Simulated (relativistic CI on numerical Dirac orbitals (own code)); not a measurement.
# Pa35+: computed level list

Method of calculation: Dirac-Coulomb-Breit CI, separate exchange-only KLI orbitals for each configuration, QED by a radiative potential, unscaled Slater integrals (own radial code, finite nucleus).

Configurations in the expansion (outside the closed core [Ar] 3d10): 4s²4p⁶4d¹⁰4f¹⁰, 4s²4p⁶4d⁹4f¹¹, 4s²4p⁶4d¹⁰4f⁹5s, 4s²4p⁶4d⁸4f¹², 4s²4p⁶4d¹⁰4f⁸5s², 4s²4p⁵4d¹⁰4f¹¹, 4s4p⁶4d¹⁰4f¹¹, 4s²4p⁴4d¹⁰4f¹², 4s²4p⁶4d¹⁰4f⁹6s, 4p⁶4d¹⁰4f¹², 4s4p⁶4d⁹4f¹², 4s4p⁵4d¹⁰4f¹², 4p⁶4d¹⁰4f¹¹5s. Levels of other configurations are missing.

| No. | Configuration | Term | J | E (cm⁻¹) | % | Landé g | Lifetime (s) |
| --- | --- | --- | --- | --- | --- | --- | --- |
| 41 | 4s²4p⁶4d¹⁰4f¹⁰ | ³H | 5 | 230857 | 53 | 1.045 | 1.02e-04 |
| 42 | 4s²4p⁶4d¹⁰4f¹⁰ | ³G | 3 | 231025 | 34 | 1.019 | 4.98e-05 |
| 43 | 4s²4p⁶4d¹⁰4f¹⁰ | ⁵D | 1 | 234020 | 38 | 1.101 | 6.10e-05 |
| 44 | 4s²4p⁶4d¹⁰4f¹⁰ | ⁵S | 2 | 234346 | 26 | 1.182 | 3.74e-05 |
| 45 | 4s²4p⁶4d¹⁰4f¹⁰ | ⁵G | 4 | 235394 | 57 | 1.178 | 3.06e-05 |
| 46 | 4s²4p⁶4d¹⁰4f¹⁰ | ³G | 4 | 241683 | 30 | 1.146 | 5.91e-05 |
| 47 | 4s²4p⁶4d¹⁰4f¹⁰ | ³M | 9 | 241757 | 82 | 1.024 | 6.94e-05 |
| 48 | 4s²4p⁶4d¹⁰4f¹⁰ | ³P | 0 | 243675 | 71 |  | 9.48e-05 |
| 49 | 4s²4p⁶4d¹⁰4f¹⁰ | ³K | 6 | 244956 | 50 | 0.997 | 6.30e-05 |
| 50 | 4s²4p⁶4d¹⁰4f¹⁰ | ⁵D | 3 | 257426 | 45 | 1.218 | 6.60e-05 |
| 51 | 4s²4p⁶4d¹⁰4f¹⁰ | ³F | 2 | 257730 | 37 | 0.934 | 5.36e-05 |
| 52 | 4s²4p⁶4d¹⁰4f¹⁰ | ³K | 7 | 261972 | 49 | 0.980 | 8.26e-05 |
| 53 | 4s²4p⁶4d¹⁰4f¹⁰ | ³I | 5 | 262180 | 44 | 0.987 | 5.86e-05 |
| 54 | 4s²4p⁶4d¹⁰4f¹⁰ | ³K | 8 | 263244 | 41 | 1.049 | 9.72e-05 |
| 55 | 4s²4p⁶4d¹⁰4f¹⁰ | ³F | 4 | 271314 | 41 | 1.046 | 7.58e-05 |
| 56 | 4s²4p⁶4d¹⁰4f¹⁰ | ³I | 6 | 272971 | 60 | 1.059 | 6.77e-05 |
| 57 | 4s²4p⁶4d¹⁰4f¹⁰ | ³H | 5 | 277424 | 46 | 1.060 | 3.70e-05 |
| 58 | 4s²4p⁶4d¹⁰4f¹⁰ | ³G | 3 | 281710 | 47 | 0.950 | 6.37e-05 |
| 59 | 4s²4p⁶4d¹⁰4f¹⁰ | ¹I | 6 | 285538 | 48 | 1.017 | 2.39e-04 |
| 60 | 4s²4p⁶4d¹⁰4f¹⁰ | ⁵D | 2 | 285922 | 40 | 1.328 | 2.90e-05 |
| 61 | 4s²4p⁶4d¹⁰4f¹⁰ | ³G | 4 | 285977 | 32 | 1.032 | 7.70e-05 |
| 62 | 4s²4p⁶4d¹⁰4f¹⁰ | ¹N | 10 | 291635 | 88 | 1.006 | 1.16e-04 |
| 63 | 4s²4p⁶4d¹⁰4f¹⁰ | ³D | 2 | 295670 | 39 | 1.020 | 1.19e-04 |
| 64 | 4s²4p⁶4d¹⁰4f¹⁰ | ³F | 3 | 298165 | 53 | 1.000 | 6.93e-05 |
| 65 | 4s²4p⁶4d¹⁰4f¹⁰ | ¹L | 8 | 299619 | 39 | 0.998 | 8.70e-05 |
| 66 | 4s²4p⁶4d¹⁰4f¹⁰ | ³H | 5 | 300791 | 51 | 1.051 | 2.47e-05 |
| 67 | 4s²4p⁶4d¹⁰4f¹⁰ | ³K | 6 | 304079 | 53 | 0.998 | 4.01e-05 |
| 68 | 4s²4p⁶4d¹⁰4f¹⁰ | ³H | 4 | 305851 | 40 | 0.941 | 5.47e-05 |
| 69 | 4s²4p⁶4d¹⁰4f¹⁰ | ³D | 1 | 309138 | 58 | 0.635 | 4.09e-05 |
| 70 | 4s²4p⁶4d¹⁰4f¹⁰ | ³D | 1 | 316970 | 48 | 0.803 | 4.62e-05 |
| 71 | 4s²4p⁶4d¹⁰4f¹⁰ | ³H | 4 | 317564 | 27 | 1.020 | 2.41e-05 |
| 72 | 4s²4p⁶4d¹⁰4f¹⁰ | ³G | 5 | 319385 | 60 | 1.129 | 4.76e-05 |
| 73 | 4s²4p⁶4d¹⁰4f¹⁰ | ³P | 0 | 321454 | 53 |  | 2.98e-05 |
| 74 | 4s²4p⁶4d¹⁰4f¹⁰ | ³I | 7 | 324476 | 71 | 1.095 | 7.06e-05 |
| 75 | 4s²4p⁶4d¹⁰4f¹⁰ | ⁵G | 2 | 325531 | 24 | 0.853 | 3.23e-05 |
| 76 | 4s²4p⁶4d¹⁰4f¹⁰ | ¹H | 5 | 328333 | 57 | 0.993 | 7.02e-05 |
| 77 | 4s²4p⁶4d¹⁰4f¹⁰ | ¹F | 3 | 333031 | 36 | 1.014 | 3.39e-05 |
| 78 | 4s²4p⁶4d¹⁰4f¹⁰ | ³G | 3 | 335110 | 31 | 0.950 | 3.61e-05 |
| 79 | 4s²4p⁶4d¹⁰4f¹⁰ | ³P | 0 | 335861 | 54 |  | 6.56e-05 |
| 80 | 4s²4p⁶4d¹⁰4f¹⁰ | ¹I | 6 | 338101 | 41 | 1.021 | 4.52e-05 |
| 81 | 4s²4p⁶4d¹⁰4f¹⁰ | ³F | 3 | 341455 | 48 | 1.034 | 2.35e-05 |
| 82 | 4s²4p⁶4d¹⁰4f¹⁰ | ³I | 5 | 342682 | 56 | 0.933 | 5.43e-05 |
| 83 | 4s²4p⁶4d¹⁰4f¹⁰ | ³K | 7 | 346123 | 40 | 0.992 | 3.50e-05 |
| 84 | 4s²4p⁶4d¹⁰4f¹⁰ | ¹L | 8 | 347688 | 50 | 0.991 | 3.57e-05 |
| 85 | 4s²4p⁶4d¹⁰4f¹⁰ | ¹D | 2 | 348303 | 38 | 1.093 | 3.41e-05 |

Energies count from the lowest computed level; lifetimes are radiative, by E1, M1, E2, M2 decay to levels of this space only.

The mean weight of the leading LS term, summed over parents, in these 45 levels is 47 %, and that of the leading jj configuration (from the same eigenvectors) 69 %, so jj coupling describes them better and the LS labels are nominal.

At this charge energies of transitions that change n are usually good to better than 1 %, and those within a shell (Δn = 0) to a few per cent. Terms inside the open d or f shell come out 10 to 20 % too wide with unscaled integrals.

LS names give the leading component of a level, which can be under half, so a name can repeat, a term be missing and a line seem to break the LS rules.

Time and hardware: the calculation behind this took 2.5 s of wall time on one thread (processor not recorded).
